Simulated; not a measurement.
`N[Si]1(F)C[SiH2]1` + H₂S → `F[Si]1(S)C[SiH2]1` + NH₃  (ligand exchange at the Si–N bond)

Computed with an electronic-structure code on PBE0-D4/def2-TZVP structures; ΔE is electronic, products minus reactants. CCSD(T)/CBS is the MP2 limit (def2-TZVPP, def2-QZVPP) plus CCSD(T) − MP2 in def2-TZVPP, frozen cores. This one scheme is used for every species. Functionals use def2-TZVPP. B3LYP here is the variant with VWN-RPA as its local correlation; programs differ in this. Each species was taken in one conformer, which may not be the lowest.

`N[Si]1(F)C[SiH2]1`:

Cartesian coordinates in Å:
```
N 1.858 0.673 0.323
Si 0.667 -0.439 -0.140
F 1.204 -1.930 -0.375
C -0.942 -0.354 0.780
Si -1.261 0.227 -1.042
H 2.489 1.074 -0.350
H 2.250 0.669 1.251
H -1.434 -1.293 1.029
H -1.070 0.385 1.568
H -1.614 1.657 -1.222
H -2.149 -0.669 -1.823
```

H₂S:

Z-matrix (Å, degrees):
```
S
H 1 1.341
H 1 1.341 2 92.3
```

`F[Si]1(S)C[SiH2]1`:

```xyz
10

F    -1.865   -1.315   -0.625
Si   -0.842   -0.101   -0.446
S    -1.777    1.777   -0.676
C     0.384   -0.304    0.940
Si    1.366   -0.295   -0.722
H    -2.458    1.707    0.484
H     0.400   -1.270    1.447
H     0.539    0.515    1.638
H     2.014   -1.586   -1.055
H     2.240    0.872   -0.984
```

NH₃:

Cartesian coordinates in Å:
```
N 0.187 -0.117 0.175
H -0.690 -0.623 0.170
H -0.021 0.838 0.435
H 0.524 -0.098 -0.780
```

| level | ΔE (kJ/mol) | difference from CCSD(T)/CBS |
| --- | --- | --- |
| PBE-D4 | -11.5 | -7.8 |
| r2SCAN-D4 | -6.1 | -2.4 |
| PBE0-D4 | -8.3 | -4.6 |
| B3LYP-D4 | -1.7 | 2.0 |
| ωB97X-V | -0.6 | 3.1 |
| ωB97M-V | -0.6 | 3.1 |
| B2PLYP | -0.2 | 3.5 |
| PBE | -9.8 | -6.1 |
| r2SCAN | -5.8 | -2.1 |
| PBE0 | -6.7 | -3.0 |
| B3LYP | 1.2 | 4.9 |
| HF/def2-TZVPP | 9.5 | 13.2 |
| MP2/def2-TZVPP | -4.4 | -0.7 |
| SCS-MP2/def2-TZVPP | -0.7 | 3.0 |
| CCSD/def2-TZVPP | 2.0 | 5.7 |
| CCSD(T)/def2-TZVPP | -1.0 | 2.7 |
| HF/def2-QZVPP | 10.2 | 13.9 |
| MP2/def2-QZVPP | -5.7 | -2.0 |
| SCS-MP2/def2-QZVPP | -1.9 | 1.8 |
| HF/CBS(def2) | 10.3 | 14.0 |
| MP2/CBS(def2) | -7.0 | -3.3 |
| CCSD/CBS(def2) | -0.6 | 3.1 |
| CCSD(T)/CBS | -3.7 | 0 |

Largest T1 diagnostic among the species: 0.013.

In def2-TZVPP, CCSD(T) changes the Hartree–Fock value by −10.6 kJ/mol (the triples alone add −3.1 kJ/mol) and MP2 changes it by −13.9 kJ/mol. From PBE to PBE0 (25 % exact exchange), in def2-TZVPP and without D4, ΔE moves by +3.2 kJ/mol.

CCSD(T)/CBS has its own doubt, a few kJ/mol and more with outer-core shells, so smaller differences from it don't rank the levels.

Wall-clock times of runs on species here (3 to 11 atoms): PBE0-D4/def2-TZVPP single point (4 runs), 0.25 to 3.8 s each on 2 to 4 threads; B97M-V/def2-TZVPP single point (3 runs), 0.55 to 2.6 s each on 2 to 4 threads; r2SCAN-D4/def2-TZVPP single point (4 runs), 0.45 to 6 s each on 2 to 4 threads; PBE0-D4/def2-TZVP relaxation (4 runs), 0.6 to 41 s each on 2 to 4 threads; CCSD(T)/def2-QZVPP single point (2 runs), 8 to 10 s each on 2 threads; CCSD(T)/def2-TZVPP single point (4 runs), 0.3 s to 2.6 min each on 2 to 4 threads. They ran on various AMD EPYC and Arm Neoverse processors (where recorded). Some hosts were shared, and the program was a development build.
